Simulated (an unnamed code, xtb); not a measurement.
One start, two levels: CH8OSi2 (intended: SMILES C[SiH2][SiH2]O), positions of C1 and O4 exchanged.

```xyz
12

C      0.0012     2.2413    -0.5901
Si     0.6784    -0.8020     0.2717
Si     0.2266     0.7025    -1.3146
O     -0.7434    -0.8706     1.4785
H     -0.5218    -1.6173     2.2681
H     -1.6695    -1.1625     0.9420
H     -0.8832     0.1278     1.9416
H      1.9053    -0.4118     0.9815
H      0.8632    -2.1240    -0.3445
H     -1.0001     0.3076    -2.0228
H      1.3479     0.7639    -2.2641
H     -0.2043     2.8451    -1.3475
```
Charge 0, spin multiplicity 1.

With GFN2-xTB as run in xtb the first stationary point (very flat minimum (lowest mode 17 cm⁻¹; its symmetry is not resolved)) lies 252.4 kcal/mol below the start; it ends as a complex of CH4Si + H2OSi + H2 (closest contact Si3···O4 2.4 Å), SMILES C=[SiH2].O=[SiH2].[H][H]; point group C1.

Q: What does B3LYP (VWN5)/def2-TZVP, restricted (unnamed code) give from the same start?

A: A different structure: the first stationary point (minimum of the loosely bound pieces) lies 222.9 kcal/mol below the start; it ends as a complex of CH6Si2 + H2O (closest contact H6···H7 2.5 Å), SMILES C1[SiH2][SiH2]1.O; point group C1.
Bond lengths (Å): C1–Si2 1.911, C1–Si3 1.911, C1–H7 1.088, C1–H12 1.088, Si2–Si3 2.254, Si2–H8 1.476, Si2–H9 1.478, Si3–H10 1.478, Si3–H11 1.477, O4–H5 0.963, O4–H6 0.965; angles (°): Si2–C1–Si3 72.3, Si2–C1–H7 118.0, Si2–C1–H12 118.2, Si3–C1–H7 116.2, Si3–C1–H12 116.1, H7–C1–H12 111.2, C1–Si2–Si3 53.8, C1–Si2–H8 116.1, C1–Si2–H9 115.7, Si3–Si2–H8 122.1, Si3–Si2–H9 121.6, H8–Si2–H9 113.2, C1–Si3–Si2 53.9, C1–Si3–H10 115.7 (the first ones only); closest contact between the pieces: H6···H7 2.45. Distances between the pieces and their soft modes are only loosely converged.
B3LYP (VWN5): Another start of this set ends 58.7 kcal/mol lower at this level (the intended structure, SMILES C[SiH2][SiH2]O; C1). Bonds are judged by distance (1.2 times the sum of covalent radii, 1.32 for bridging hydrogen, 1.5 where pieces are held stiffly; atoms across a flat four-ring of two O, N, S or halogen bridges, and doubly bridged s-block atoms, are not joined).
